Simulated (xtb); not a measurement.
C$_{9}$H$_{11}$, charge +1, singlet, from a rough starting geometry (a state made from the parent by changing its charge); xtb with GFN2-xTB.

Here is a job for xtb.
```
$ xtb mol.xyz --gfn 2 --chrg 1 --opt vtight --json

# file mol.xyz
20

C     -0.81916917     2.78763686    -0.49716530
C     -0.43505996     1.51041561    -0.28195138
C     -1.40362402     0.45414521     0.01350504
C     -0.99453764    -0.82697578     0.21007708
C     -2.05864200    -1.93006014     0.51482265
C      0.29322758    -1.15863702     0.18616819
C      1.35924656    -0.14310872    -0.06758502
C      2.79765328    -0.51040932    -0.03696071
C      0.96207002     1.13083552    -0.28511077
H     -1.93719837     3.04199854    -0.49228396
H     -0.03784871     3.56152570    -0.73601220
H     -2.45251401     0.75166034    -0.01669948
H     -2.40299123    -2.29726281    -0.41439424
H     -2.86374127    -1.51086562     1.04786044
H     -1.65884005    -2.71867467     1.08713251
H      0.64734263    -2.12739208     0.38257452
H      3.02346683    -0.90702329    -0.99099705
H      3.42565495     0.32095919     0.20074486
H      2.97430410    -1.37452899     0.69500362
H      1.65117568     1.89690514    -0.47286622
```

What does xtb print? Leave out banner, timings and long lists.


```
   ID    Z sym.   atoms
    1    6 C      1-9
    2    1 H      10-20

           -------------------------------------------------
          |                Calculation Setup                |
           -------------------------------------------------

           -------------------------------------------------
          |                 G F N 2 - x T B                 |
           -------------------------------------------------

          ...................................................
          :                      SETUP                      :
          :.................................................:
          :  # basis functions                  47          :
          :  # atomic orbitals                  47          :
          :  # shells                           29          :
          :  # electrons                        46          :
          :  max. iterations                   250          :
          :  Hamiltonian                  GFN2-xTB          :
          :  restarted?                      false          :
          :  GBSA solvation                  false          :
          :  PC potential                    false          :
          :  electronic temp.          300.0000000     K    :
          :  accuracy                    1.0000000          :
          :  -> integral cutoff          0.2500000E+02      :
          :  -> integral neglect         0.1000000E-07      :
          :  -> SCF convergence          0.1000000E-05 Eh   :
          :  -> wf. convergence          0.1000000E-03 e    :
          :  Broyden damping             0.4000000          :
          :  net charge                          1          :
          :  unpaired electrons                  0          :
          ...................................................

 iter      E             dE          RMSdq      gap      omega  full diag
   1    -24.7987443 -0.247987E+02  0.519E+00    1.88       0.0  T
   2    -24.8247405 -0.259963E-01  0.309E+00    1.11       1.0  T
   3    -24.7414707  0.832699E-01  0.238E+00    1.80       1.0  T
   4    -24.8335223 -0.920516E-01  0.611E-01    1.21       1.0  T
   5    -24.8371384 -0.361610E-02  0.425E-01    1.15       1.0  T
   6    -24.8406767 -0.353836E-02  0.125E-01    1.19       1.0  T
   7    -24.8408549 -0.178137E-03  0.637E-02    1.19       1.0  T
   8    -24.8408985 -0.435914E-04  0.292E-02    1.19       1.0  T
   9    -24.8409025 -0.404344E-05  0.769E-03    1.19       2.9  T
  10    -24.8409033 -0.762911E-06  0.243E-03    1.19       9.2  T
  11    -24.8409033 -0.697205E-07  0.742E-04    1.19      30.1  T
  12    -24.8409034 -0.250889E-08  0.161E-04    1.19     138.6  T

   *** convergence criteria satisfied after 12 iterations ***

         :::::::::::::::::::::::::::::::::::::::::::::::::::::
         ::                     SUMMARY                     ::
         :::::::::::::::::::::::::::::::::::::::::::::::::::::
         :: total energy             -24.369077761882 Eh    ::
         :: gradient norm              0.181630407400 Eh/a0 ::
         :: HOMO-LUMO gap              1.188193972806 eV    ::
         ::.................................................::
         :: SCC energy               -24.840854477028 Eh    ::
         :: -> isotropic ES            0.083851340671 Eh    ::
         :: -> anisotropic ES         -0.018537563608 Eh    ::
         :: -> anisotropic XC          0.023018669803 Eh    ::
         :: -> dispersion             -0.013805039863 Eh    ::
         :: repulsion energy           0.471776715146 Eh    ::
         :: add. restraining           0.000000000000 Eh    ::
         :: total charge               1.000000000000 e     ::
         :::::::::::::::::::::::::::::::::::::::::::::::::::::

      -----------------------------------------------------------
     |                   =====================                   |
     |                        A N C O P T                        |
     |                   =====================                   |
     |               Approximate Normal Coordinate               |
     |                Rational Function Optimizer                |
      -----------------------------------------------------------
      -----------------------------------------------------------
     |                   =====================                   |
     |                        A N C O P T                        |
     |                   =====================                   |
     |               Approximate Normal Coordinate               |
     |                Rational Function Optimizer                |
      -----------------------------------------------------------

          ...................................................
          :                      SETUP                      :
          :.................................................:
          :   optimization level         verytight          :
          :   max. optcycles                   400          :
          :   ANC micro-cycles                  20          :
          :   degrees of freedom                54          :
          :.................................................:
          :   RF solver                   davidson          :
          :   write xtbopt.log                true          :
          :   linear?                        false          :
          :   energy convergence         0.1000000E-06 Eh   :
          :   grad. convergence          0.2000000E-03 Eh/α :
          :   maxmium RF displ.          1.0000000          :
          :   Hlow (freq-cutoff)         0.1000000E-01      :
          :   Hmax (freq-cutoff)         5.0000000          :
          :   S6 in model hess.         20.0000000          :
          ...................................................

generating ANC from exact Hessian ...
Using Lindh-Hessian (1995)
 Shifting diagonal of input Hessian by    6.1599438944876629E-003
 Lowest  eigenvalues of input Hessian
[...]
 * total energy  :   -24.3933313 Eh     change       -0.3960693E-05 Eh
 * total energy  :   -24.3933335 Eh     change       -0.2243131E-05 Eh
 * total energy  :   -24.3933330 Eh     change        0.5164863E-06 Eh
 * total energy  :   -24.3933348 Eh     change       -0.1831600E-05 Eh
 * total energy  :   -24.3933347 Eh     change        0.1549052E-06 Eh
 * total energy  :   -24.3933357 Eh     change       -0.9869580E-06 Eh
 * total energy  :   -24.3933361 Eh     change       -0.4674842E-06 Eh
 * total energy  :   -24.3933361 Eh     change       -0.3942638E-08 Eh
 * total energy  :   -24.3933364 Eh     change       -0.2828165E-06 Eh
 * total energy  :   -24.3933365 Eh     change       -0.1085256E-06 Eh
 * total energy  :   -24.3933365 Eh     change        0.8170861E-08 Eh
 * total energy  :   -24.3933366 Eh     change       -0.5364210E-07 Eh
   *** GEOMETRY OPTIMIZATION CONVERGED AFTER 41 ITERATIONS ***
         :: total energy             -24.393336590304 Eh    ::
[...]
        11        2.0000           -0.6851616             -18.6442
        12        2.0000           -0.6813457             -18.5404
        13        2.0000           -0.6561478             -17.8547
        14        2.0000           -0.6499670             -17.6865
        15        2.0000           -0.6496948             -17.6791
        16        2.0000           -0.6423982             -17.4805
        17        2.0000           -0.6413211             -17.4512
        18        2.0000           -0.6234843             -16.9659
        19        2.0000           -0.6077295             -16.5372
        20        2.0000           -0.6036213             -16.4254
        21        2.0000           -0.5992280             -16.3058
        22        2.0000           -0.5939854             -16.1632
        23        2.0000           -0.5768194             -15.6961 (HOMO)
        24                         -0.5333490             -14.5132 (LUMO)
        25                         -0.4046642             -11.0115
        26                         -0.3964253             -10.7873
        27                         -0.2841593              -7.7324
        28                         -0.0932880              -2.5385
        29                         -0.0639193              -1.7393
        30                         -0.0497090              -1.3527
        31                         -0.0388830              -1.0581
        32                         -0.0027387              -0.0745
        33                          0.0057816               0.1573
        34                          0.0289757               0.7885
       ...                                ...                  ...
        47                          0.4721798              12.8487
      -------------------------------------------------------------
                  HL-Gap            0.0434705 Eh            1.1829 eV
             Fermi-level           -0.5550842 Eh          -15.1046 eV

     #   Z          covCN         q      C6AA      α(0)
     1   6 C        2.853    -0.005    28.139     8.694
     2   6 C        2.958     0.055    26.761     8.485
     3   6 C        2.925    -0.005    28.143     8.700
     4   6 C        2.952     0.054    26.787     8.489
     5   6 C        3.759    -0.133    23.116     6.854
     6   6 C        2.932     0.017    27.625     8.620
     7   6 C        2.952     0.054    26.787     8.489
     8   6 C        3.759    -0.133    23.116     6.854
     9   6 C        2.925    -0.005    28.143     8.700
    10   1 H        0.926     0.132     1.521     1.928
    11   1 H        0.926     0.132     1.521     1.928
    12   1 H        0.926     0.099     1.791     2.093
    13   1 H        0.925     0.093     1.852     2.128
    14   1 H        0.925     0.080     1.980     2.201
    15   1 H        0.925     0.093     1.854     2.129
    16   1 H        0.925     0.108     1.715     2.048
    17   1 H        0.925     0.093     1.854     2.129
    18   1 H        0.925     0.080     1.980     2.200
    19   1 H        0.925     0.093     1.852     2.128
    20   1 H        0.926     0.099     1.791     2.093

 Mol. C6AA /au·bohr⁶  :       3716.760775
 Mol. C8AA /au·bohr⁸  :      89954.016430
 Mol. α(0) /au        :         96.890965

Wiberg/Mayer (AO) data.
largest (>0.10) Wiberg bond orders for each atom

 ---------------------------------------------------------------------------
     #   Z sym  total        # sym  WBO       # sym  WBO       # sym  WBO
 ---------------------------------------------------------------------------
     1   6 C    3.867 --     2 C    1.602    10 H    0.963    11 H    0.963
                             6 C    0.135
     2   6 C    3.989 --     1 C    1.602     9 C    1.164     3 C    1.164
     3   6 C    3.974 --     4 C    1.499     2 C    1.164    12 H    0.959
     4   6 C    3.981 --     3 C    1.499     6 C    1.319     5 C    1.042
     5   6 C    3.982 --     4 C    1.042    14 H    0.980    15 H    0.954
                            13 H    0.954
     6   6 C    3.950 --     7 C    1.319     4 C    1.319    16 H    0.960
                             1 C    0.135
     7   6 C    3.981 --     9 C    1.499     6 C    1.319     8 C    1.042
     8   6 C    3.982 --     7 C    1.042    18 H    0.980    17 H    0.954
                            19 H    0.953
     9   6 C    3.973 --     7 C    1.499     2 C    1.164    20 H    0.959
    10   1 H    0.982 --     1 C    0.963
    11   1 H    0.982 --     1 C    0.963
    12   1 H    0.990 --     3 C    0.959
    13   1 H    0.989 --     5 C    0.954
    14   1 H    0.993 --     5 C    0.980
    15   1 H    0.989 --     5 C    0.954
    16   1 H    0.988 --     6 C    0.960
    17   1 H    0.989 --     8 C    0.954
    18   1 H    0.993 --     8 C    0.980
    19   1 H    0.989 --     8 C    0.953
    20   1 H    0.990 --     9 C    0.959
 ---------------------------------------------------------------------------

Topologies differ in total number of bonds
Writing topology from bond orders to xtbtopo.mol

molecular dipole:
                 x           y           z       tot (Debye)
 q only:       -0.247       0.853      -0.126
   full:       -0.273       0.939      -0.139       2.511
molecular quadrupole (traceless):
                xx          xy          yy          xz          yz          zz
 q only:        4.173      -2.407      10.508      -0.893      -4.286     -14.681
  q+dip:        4.550      -3.212      13.173      -0.993      -5.239     -17.723
   full:        2.993      -2.928      11.054      -0.679      -4.231     -14.047

optimized geometry written to: xtbopt.xyz

           -------------------------------------------------
          | TOTAL ENERGY              -24.393336590304 Eh   |
          | GRADIENT NORM               0.000080084221 Eh/α |
          | HOMO-LUMO GAP               1.182891309286 eV   |
           -------------------------------------------------

normal termination of xtb
```
